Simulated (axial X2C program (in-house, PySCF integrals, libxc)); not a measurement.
## BkTe⁺: the levels of the configuration f8 s0

Calculated with an axial X2C code built on PySCF integrals: two-component X2C with atomic mean-field Coulomb and Gaunt terms, basis Bk dyall-v4z, Te dyall-v4z (cores contracted in-house). Orbitals come from Hartree–Fock averaged over the configuration Bk f8 s0; CI then distributes these electrons over the f, s shells of Bk.

R = 2.643 Å (near the minimum of the configuration average).

Lowest levels of this model:

| Ω | energy (cm⁻¹) | g∥ | configuration |
| --- | --- | --- | --- |
| 6 | 0 | 17.58 | 100% f8 |
| 5 | 535 | 14.41 | 100% f8 |
| 4 | 993 | 11.32 | 100% f8 |
| 3 | 1357 | 8.35 | 100% f8 |
| 2 | 1623 | 5.51 | 100% f8 |
| 1 | 1784 | 2.74 | 100% f8 |
| 0 | 1838 | 0.00 | 100% f8 |
| 5 | 5122 | 14.97 | 100% f8 |
| 4 | 5145 | 10.98 | 100% f8 |
| 3 | 5263 | 7.38 | 100% f8 |
| 2 | 5413 | 4.00 | 100% f8 |
| 1 | 5626 | 0.80 | 100% f8 |
| 0 | 5832 | 0.00 | 100% f8 |
| 0 | 6090 | 0.00 | 100% f8 |
| 1 | 6312 | 4.62 | 100% f8 |
| 3 | 6384 | 10.03 | 100% f8 |
| 2 | 6450 | 7.02 | 100% f8 |
| 4 | 6474 | 12.87 | 100% f8 |
| 0 | 8151 | 0.00 | 100% f8 |
| 1 | 8243 | 1.85 | 100% f8 |
| 2 | 8580 | 5.76 | 100% f8 |
| 0 | 8750 | 0.00 | 100% f8 |
| 3 | 8948 | 9.41 | 100% f8 |
| 0 | 10072 | 0.00 | 100% f8 |
| 0 | 11276 | 0.00 | 100% f8 |

g∥ is the magnitude of 2⟨Lz + ge Sz⟩ for the +Ω component.

Task: From Ω and g∥ of the lowest level, whose 2⟨Lz + ge Sz⟩ is positive, find ⟨Sz⟩ and ⟨Lz⟩ (ge = 2.0023).

Result: Ω = ⟨Lz⟩ + ⟨Sz⟩ = 6 and ⟨Lz⟩ + ge⟨Sz⟩ = 8.790, so ⟨Sz⟩ = 2.78 and ⟨Lz⟩ = 3.22.

Occupations of the active spinors in the lowest level by ω, shell by shell in order of energy: -7/2: 0.00; -5/2: 0.96 0.04; -3/2: 0.90 0.10; -1/2: 0.77 0.23 0.00; 1/2: 0.65 0.35 0.00; 3/2: 0.46 0.54; 5/2: 1.00 1.00; 7/2: 1.00. The leading determinant has weight 0.23 among 450.

This point took 17 s on 1 thread of Arm Neoverse V2 (shared host).

Dynamic correlation is missing, so gaps between terms are too wide and other configurations may lie lower; the lowest level listed is that of this model, not necessarily the ground state. At most 4 roots were kept for each Ω > 0 (twice that for Ω = 0) within 2.2 eV of the lowest, so higher up levels can be missing between those listed; levels with Ω > 0 are doubly degenerate and listed once, Ω = 0 levels singly. Some active spinors are only partly of the character that their shell is named for, so the shell names and counts are nominal. States that fill the shells left empty in the average are placed too high.
